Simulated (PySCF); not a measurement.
Identify the compound

An unknown has the formula C₃H₁₂O₂Si₃. Its calculated NMR data are:

1H NMR (300 MHz, computed): δ 5.70 (q, 2H), 5.02 (s, 2H), 3.45 (t, 3H), 2.65 (q, 2H), 1.13 (t, 3H).

13C{1H} NMR (computed): δ 252.4, 45.7, 7.5.

[PySCF 2.14.0 with density-fitted response routines: NMR shieldings at PBE0/pcSseg-1/GIAO; GFN2-xTB geometry; equivalent nuclei averaged; non-relativistic; no solvent; a single conformation]

Referencing at the same level of theory: 1H (σref 31.72), 13C (σref 186.93) vs TMS.

Problem. Which of these isomers gave the spectra?
A. CCC(=O)[SiH2]O[SiH2][SiH3]
B. CO[SiH2]C([SiH3])([SiH3])C=O
C. C[SiH2]CC(=O)O[SiH2][SiH3]
D. [SiH3]O/C=C/C[SiH2]O[SiH3]

Solution. A. 

1. The formula gives 1 degree of unsaturation (no ring in the answer).
2. 3 carbon signals for 3 carbons: no two carbons are equivalent.
3. Carbon types of the structure: 1 × C, 1 × CH2, 1 × CH3, leaving 7 H on heteroatoms.
4. δC 252.4: carbonyl carbon.
5. δC 45.7: sp3 CH2 α to a carbonyl; α to the electron-withdrawing carbonyl group.
6. δC 7.5: methyl carbon; saturated and bonded to C and H only.
7. δH 5.70: hydrogen on a silicon bonded to O, Si.
8. δH 2.65: hydrogen on an sp3 CH2 α to a carbonyl; α to C=O.

The others: [SiH3]O/C=C/C[SiH2]O[SiH3] would give 6 signals for carbon-bound and other non-exchanging H, not 5; C[SiH2]CC(=O)O[SiH2][SiH3] has carbons computed at 182.3, 25.6, -7.1; CO[SiH2]C([SiH3])([SiH3])C=O would give 4 signals for carbon-bound and other non-exchanging H, not 5.

Shifts are as computed. Against solution values, carbons near 30 ppm lie about +3 ppm off and those near 130 ppm about +5 ppm. Of 1211 compounds with measured shifts, 218 miss one by over three times the rms of a fit or turn the order of signals round; such compounds aren't used in these exercises. No couplings were computed; multiplicities are counted from neighbouring protons, with m where these are inequivalent, close in shift, in a saturated or five-membered ring or joined by F or P, and br s for small geminal =CH2 splittings.

Timing: 4 timed runs behind this (PBE0/pcSseg-1 NMR shielding; inputs of 20 atoms) needed 67 s to 2.3 min of wall time each, on one thread of various Arm Neoverse and Intel Xeon processors. The hosts were shared with other jobs.
